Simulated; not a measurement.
Consider the redistribution: `[BH2][AlH][CH2][SiH3]` + `C[SiH2]O[SiH2]Cl` → `[BH2][AlH][O][SiH2]C` + `[SiH3]C[SiH2]Cl`.

Gas-phase electronic energies from the program, PBE0-D4/def2-TZVP geometries. CCSD(T)/CBS is the MP2 limit (def2-TZVPP, def2-QZVPP) plus CCSD(T) − MP2 in def2-TZVPP, frozen cores. DFT in def2-TZVPP. Each species was taken in one conformer, which may not be the lowest.

| species | ωB97X-V energy (Eh) |
| --- | --- |
| `[BH2][AlH][CH2][SiH3]` | -599.57314 |
| `C[SiH2]O[SiH2]Cl` | -1156.77082 |
| `[BH2][AlH][O][SiH2]C` | -674.92018 |
| `[SiH3]C[SiH2]Cl` | -1081.43890 |

Problem. Work out ΔE.

Solution. ΔE = (-674.92018) + (-1081.43890) − (-599.57314) − (-1156.77082) = -0.01512 Eh = -0.41 eV. CCSD(T)/CBS gives -0.40 eV.

Largest T1 diagnostic among the species: 0.011.

Wall-clock times of runs on species here: CCSD(T)/def2-TZVPP single point (4 runs), 2.1 to 9.5 min each. They ran on 2 to 4 threads of various Arm Neoverse and Intel Xeon processors (where recorded). Some shared hosts; development build.
